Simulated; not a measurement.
Values are calculated unless marked as measured or tabulated.
All-electron atom: the indium ion In41+ in [He] 2s2 2p3.5 3s0.5 (fractional occupations, a model configuration). Level of theory: Dirac Kohn-Sham, BLYP, spin-unpolarised, spherical densities, finite nucleus; open shells fill j = l - 1/2 first; Fermi nuclear charge, rms radius 4.6156 fm (a radial shooting solver on a logarithmic mesh with Libxc functionals).

Radial electron density D(r) = 4 pi r^2 rho(r):

r (bohr),D(r) (e/bohr)
0.002183,5.567
0.002709,7.914
0.003362,11.11
0.004173,15.36
0.005179,20.82
0.006428,27.57
0.007978,35.45
0.009901,43.94
0.01229,52.07
0.01525,58.41
0.01893,61.36
0.02349,59.78
0.02916,53.92
0.03618,46.10
0.04491,40.27
0.05574,39.81
0.06917,44.44
0.08585,49.00
0.1074,46.38
0.1333,34.69
0.1654,19.63
0.2053,8.786
0.2548,4.106
0.3163,2.365
0.3925,1.111
0.4872,0.3029
0.6046,0.04089
0.7504,0.002378

D(r) has 2 maxima, at r = 0.0197, 0.0908 bohr, and minima at 0.0506 bohr, inside which lie 2.25 electrons.

Time and hardware: the calculation behind this took 0.04 s on one thread of Intel Xeon Platinum 8488C. The host was shared with other jobs, which can slow a run.
